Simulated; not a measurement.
Isoelectronic series with 14 electrons, all held in the configuration [Ne] 3s2 3p2, which need not be the ground one along the series. Calculated with a radial shooting solver on a logarithmic mesh with Libxc functionals: non-relativistic Kohn-Sham, BLYP, spin-polarised, spherical densities, point nucleus; open shells are filled with parallel spins first (spin-orbit coupling, left out, can overturn this in heavy ions). Total energies (hartree) and orbital eigenvalues (eV) (* marks an orbital that is empty in some or all of the ions):

ion    E (hartree)   3d down*     3d up*   3p down*      3p up    3s down      3s up
Nb27+  -3243.86218  -1274.784  -1285.511  -1375.013  -1387.965  -1441.588  -1454.553
Tc29+  -3591.66738  -1458.298  -1469.659  -1564.983  -1578.749  -1635.966  -1649.725
Rh31+  -3957.25220  -1653.933  -1665.927  -1767.063  -1781.640  -1842.454  -1857.003
Ag33+  -4340.61638  -1861.684  -1874.309  -1981.250  -1996.637  -2061.047  -2076.386
In35+  -4741.75969  -2081.549  -2094.803  -2207.541  -2223.737  -2291.745  -2307.871
Sb37+  -5160.68197  -2313.524  -2327.407  -2445.937  -2462.939  -2534.547  -2551.457
I39+   -5597.38305  -2557.608  -2572.119  -2696.435  -2714.243  -2789.451  -2807.144
Cs41+   -6051.8628  -2813.798  -2828.936  -2959.034  -2977.647  -3056.456  -3074.930
La43+   -6524.1212  -3082.093  -3097.857  -3233.733  -3253.150  -3335.561  -3354.815
Pr45+   -7014.1580  -3362.492  -3378.882  -3520.533  -3540.752  -3626.766  -3646.799
Pm47+   -7521.9733  -3654.994  -3672.009  -3819.431  -3840.453  -3930.069  -3950.880
Eu49+   -8047.5669  -3959.597  -3977.237  -4130.429  -4152.252  -4245.471  -4267.059
Tb51+   -8590.9388  -4276.301  -4294.565  -4453.524  -4476.148  -4572.971  -4595.334
Ho53+   -9152.0889  -4605.106  -4623.994  -4788.717  -4812.141  -4912.569  -4935.707
Tm55+   -9731.0172  -4946.010  -4965.521  -5136.007  -5160.231  -5264.264  -5288.176
Lu57+  -10327.7237  -5299.013  -5319.147  -5495.394  -5520.418  -5628.056  -5652.741
Ta59+  -10942.2083  -5664.114  -5684.872  -5866.879  -5892.700  -6003.945  -6029.402
Re61+  -11574.4711  -6041.314  -6062.695  -6250.459  -6277.079  -6391.930  -6418.159
Ir63+  -12224.5118  -6430.612  -6452.615  -6646.136  -6673.554  -6792.011  -6819.011
Au65+  -12892.3307  -6832.007  -6854.632  -7053.909  -7082.124  -7204.189  -7231.959
Tl67+  -13577.9275  -7245.499  -7268.746  -7473.778  -7502.790  -7628.462  -7657.002
Bi69+  -14281.3024  -7671.089  -7694.958  -7905.743  -7935.552  -8064.831  -8094.141
At71+  -15002.4552  -8108.775  -8133.265  -8349.803  -8380.409  -8513.296  -8543.375
Fr73+  -15741.3860  -8558.557  -8583.669  -8805.959  -8837.361  -8973.856  -9004.703

Cost: 24 timed runs behind this took 0.11 to 0.17 s of wall time each (median 0.11 s), on one thread (processor not recorded).
